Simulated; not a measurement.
Results of a calculation; reference values are marked as such.
All-electron atom: Am+ in [Rn] 5f5 6d1 7s2 (not the ground configuration).

Code: a radial shooting solver on a logarithmic mesh with Libxc functionals. Model: scalar-relativistic Kohn-Sham, PBE, spin-unpolarised, spherical densities, point nucleus.

Energy parts (hartree):
total: -30389.8997
kinetic: 36321.9670
electron-nucleus: -77411.1266
Hartree: 11198.9639
exchange-correlation: -499.7040

Orbitals (lengths in bohr, moments of r in powers of bohr; r(90%) holds 90 % of the orbital's charge):
| orbital | occ. | eigenvalue (hartree) | <r> | r(90%) |
|---|---|---|---|---|
| 1s | 2 | -4618.602 | 0.01299 | 0.0241 |
| 2s | 2 | -874.7703 | 0.05451 | 0.0853 |
| 2p | 6 | -717.5559 | 0.05132 | 0.0840 |
| 3s | 2 | -223.6122 | 0.1408 | 0.207 |
| 3p | 6 | -180.3461 | 0.1459 | 0.218 |
| 3d | 10 | -144.8644 | 0.1329 | 0.206 |
| 4s | 2 | -58.50838 | 0.3038 | 0.434 |
| 4p | 6 | -44.40581 | 0.3288 | 0.474 |
| 4d | 10 | -30.92060 | 0.3405 | 0.503 |
| 4f | 14 | -16.86270 | 0.3338 | 0.515 |
| 5s | 2 | -13.63840 | 0.6253 | 0.881 |
| 5p | 6 | -9.20545 | 0.7053 | 1.00 |
| 5d | 10 | -4.71971 | 0.8197 | 1.19 |
| 5f | 5 | -0.64562 | 1.214 | 1.92 |
| 6s | 2 | -2.39532 | 1.356 | 1.92 |
| 6p | 6 | -1.30539 | 1.669 | 2.40 |
| 6d | 1 | -0.36419 | 2.610 | 3.97 |
| 7s | 2 | -0.40430 | 3.412 | 4.90 |

The highest occupied level is 6d at -9.910 eV. Summed over all electrons, <r^2> = 82.06 bohr^2, which gives a Langevin (diamagnetic) susceptibility term of -65 x 10^-6 cm^3/mol.

Timing: the calculation behind this took 0.23 s (wall time) on one thread (processor not recorded).
